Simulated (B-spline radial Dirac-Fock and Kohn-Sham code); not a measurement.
**Ionisation of each subshell: Pa⁶⁺**

System: the Pa⁶⁺ ion, [Xe] 4f14 5d10 6s2 6p5; nuclear rms radius 5.6995 fm (A = 231).

Method: relaxed Dirac-Fock hole states (ΔSCF) with Breit and QED corrections and a finite nucleus. Computed with an atomic code on a B-spline grid. Correlation energy is missing from these numbers. Energies are counted from the vacuum level. Subshells whose hole state is unreliable or did not converge are left out.

All terms are in eV, carry their sign (relaxation lowers the binding energy) and add up to the binding energy; ⟨r⟩ is the mean radius of the orbital in the initial state.

```tsv
subshell	−ε (Koopmans)	relaxation	Gaunt	retardation	QED	binding energy	⟨r⟩ (bohr)
K (1s)	113482.4	-100.53	-511.21	49.29	-246.20	112673.8	0.014
L1 (2s)	21351.1	-58.89	-61.63	4.75	-40.40	21195.0	0.057
L2 (2p1/2)	20555.5	-64.66	-104.20	10.07	-2.91	20393.8	0.047
L3 (2p3/2)	16926.0	-58.77	-66.43	15.71	-5.17	16811.3	0.057
M1 (3s)	5506.1	-31.85	-12.01	0.90	-9.50	5453.6	0.149
M2 (3p1/2)	5145.6	-33.42	-20.46	1.62	-0.95	5092.4	0.141
M3 (3p3/2)	4303.0	-30.19	-12.55	3.14	-1.36	4262.1	0.159
M4 (3d3/2)	3733.1	-33.87	-9.06	0.87	0.69	3691.7	0.137
M5 (3d5/2)	3562.5	-32.80	-6.31	0.95	0.26	3524.6	0.142
N1 (4s)	1490.8	-13.10	-2.65	0.19	-2.49	1472.8	0.325
N2 (4p1/2)	1327.8	-13.24	-4.67	0.35	-0.18	1310.1	0.324
N3 (4p3/2)	1106.6	-11.57	-2.54	0.73	-0.29	1092.9	0.359
N4 (4d3/2)	845.3	-11.83	-1.38	0.10	0.22	832.5	0.357
N5 (4d5/2)	804.2	-11.34	-0.73	0.13	0.11	792.4	0.367
N6 (4f5/2)	460.1	-12.07	0.20	-0.11	0.19	448.3	0.359
N7 (4f7/2)	449.6	-11.81	0.49	-0.10	0.16	438.3	0.364
O1 (5s)	397.1	-3.91	-0.51	0.03	-0.59	392.2	0.685
O2 (5p1/2)	331.8	-3.71	-0.92	0.05	-0.01	327.2	0.714
O4 (5d3/2)	180.2	-2.65	-0.10	0.00	0.07	177.5	0.881
O5 (5d5/2)	172.3	-2.48	0.01	0.00	0.05	169.9	0.907
P1 (6s)	118.7	-0.57	-0.10	0.00	-0.13	117.9	1.456
P2,3 (6p)	89.42	-0.43	-0.11	0.02	0.00	88.90	1.728
```

For the deepest level, K (1s), the Breit terms make up -0.410 % of the binding energy, QED -0.219 % and orbital relaxation -0.089 %.

Spin-orbit splittings: 2p 3582.5 eV, 3p 830.4 eV, 3d 167.1 eV, 4p 217.2 eV, 4d 40.05 eV, 4f 9.94 eV, 5d 7.63 eV.

Going to the tabulated ground configuration of the next ion removes an electron from P2,3 (6p), computed at 88.90 eV. NIST lists 85.1 ± 2 eV as the ionisation energy of this species (theoretical), -3.80 eV from the computed value. Where a p, d or f shell is open in either ion the computed value averages over both j values and all terms, while the table refers to the lowest levels; that difference holds spin-orbit splitting (largest in heavy or highly charged ions), term energies where several electrons share open shells, and correlation, and it can reach 10 % or more.
